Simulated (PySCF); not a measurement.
CHBO2, SMILES `B(C=O)=O` (O–B–C–O torsion 180°), neutral singlet in the gas phase. 

Cartesian coordinates (Å):
```xyz
5

O      2.0092     0.0485     0.3220
B      0.8799     0.0195    -0.0840
C     -0.6027    -0.0297    -0.6205
O     -1.3093     0.9475    -0.5794
H     -0.9771    -0.9858    -1.0358
```
Charge 0, multiplicity 1.

All levels are single points at this geometry (B3LYP-D3(BJ)/def2-TZVP); Pople sets use spherical d functions. Orbital energies aren't observables, and empty levels follow the basis.

ωB97X-D3(BJ)/def2-TZVP in PySCF gives gap (eV) = 10.47.

### Question
Estimate the gap (eV) from each of these levels: PBE-D3(BJ)/def2-TZVP in PySCF; B3LYP/6-311+G** in PySCF; BP86/6-31G* in PySCF; M06-2X/6-31G* in PySCF; PBE/6-31G* in PySCF; SVWN5/6-31G* in PySCF; HF/6-31G* in PySCF; HF/STO-3G in PySCF.

### Answer

```csv
level,gap (eV)
PBE-D3(BJ)/def2-TZVP in PySCF,2.77
B3LYP/6-311+G** in PySCF,5.03
BP86/6-31G* in PySCF,2.83
M06-2X/6-31G* in PySCF,8.44
PBE/6-31G* in PySCF,2.79
SVWN5/6-31G* in PySCF,2.65
HF/6-31G* in PySCF,14.24
HF/STO-3G in PySCF,15.73
```
